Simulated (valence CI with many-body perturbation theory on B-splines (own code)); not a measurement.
# Fl⁷⁴⁺: magnetic and hyperfine properties of the levels

Method: relativistic CI+MBPT: four valence electrons over a frozen Dirac-Fock core [Kr], a basis of 7 s, 7 p, 8 d, 6 f, 4 g, 1 h functions for each j, with the one-electron correlation potential Σ1 (screened to all orders), the two-electron term Σ2, the three-electron term Σ3, Breit, model QED; selected single and double excitations, second order for the rest, scaled by the run's own slope (own B-spline code, finite nucleus).

The last digits are not significant, and no measured levels were compared; by estimate large intervals hold to a few tenths of a per cent, small ones and those within an open d or f shell to about a per cent. Excitations out of the core, of the other parity, are not computed and may begin above about 260 eV (a cautious bound); beyond it only levels of the ground parity were kept, without lifetimes. The start configuration was taken from a lighter ion of the sequence.

A/g_I is the dipole constant over the nuclear g factor μ/I (μ in nuclear magnetons, uniformly magnetised nucleus), B/Q the quadrupole constant per barn. Both hold the static response of the core; the bare values leave it out. Large factors of s and p1/2 electrons are usually good to 5 to 10 %; those of open d and f shells near neutrality can be off by tens of per cent, and small factors of p3/2, d and f electrons come from cancelling terms and can be off by a factor of two or in sign, in half-filled shells by more. B is blank for J = 1/2, where it vanishes, and for nearly pure S terms. Energies count from the lowest level. Levels with J = 0 are left out.

Levels are named by their leading jj configuration (3d3/2^4 stands for four electrons in 3d with j = 3/2), which in mixed levels can hold well under half, so a name can repeat and another be missing. Letters in brackets count levels of one name in rising energy.

```tsv
Level	E (× 10³ cm⁻¹)	g	A/g_I (MHz)	A/g_I bare	B/Q (MHz/b)	B/Q bare
(4d3/2^3 4d5/2) J=1	1343.0	1.489	-28500	-21900	24200	22800
(4d3/2^3 4d5/2) J=4	1414.6	1.041	95300	97800	-12700	-14900
(4d3/2^3 4d5/2) J=2	1439.5	1.158	63000	66500	133000	128000
(4d3/2^3 4d5/2) J=3	1455.1	1.078	85900	88700	102000	97200
(4d3/2^2 4d5/2^2) J=2 [a]	2731.6	1.361	2880	7970	51600	49700
(4d3/2^2 4d5/2^2) J=4 [a]	2757.7	1.121	73600	76800	-58300	-57800
(4d3/2^2 4d5/2^2) J=3 [a]	2767.7	1.194	52200	56000	20000	18900
(4d3/2^2 4d5/2^2) J=5	2787.6	1.078	83800	86500	80500	76600
(4d3/2^2 4d5/2^2) J=6	2807.3	1.056	90900	93500	105000	100000
(4d3/2^2 4d5/2^2) J=1	2822.3	1.003	108000	110000	22800	21600
(4d3/2^2 4d5/2^2) J=3 [b]	2831.2	1.024	102000	104000	12600	12000
(4d3/2^2 4d5/2^2) J=4 [b]	2842.4	1.028	97700	100000	-8410	-7060
(4d3/2^2 4d5/2^2) J=2 [b]	2851.8	1.055	90700	93300	63500	61200
(4d3/2^2 4d5/2^2) J=2 [c]	2924.0	0.940	125000	126000	-20300	-20100
(4d3/2^2 4d5/2^2) J=4 [c]	2952.9	1.160	62600	66200	158000	151000
(4d3/2^2 4d5/2^2) J=2 [d]	3034.3	1.064	90300	93100	-86900	-83100
(4d3/2 4d5/2^3) J=4	4152.1	1.182	55200	58800	-115000	-111000
(4d3/2 4d5/2^3) J=3	4156.5	1.246	34200	38200	18900	19200
(4d3/2 4d5/2^3) J=1	4186.3	1.102	70900	73300	33100	30900
```

Run time: the run behind this needed 40 s of wall time on one thread of Intel Xeon at 2.3 GHz. The host was shared with other jobs, which can slow a run.
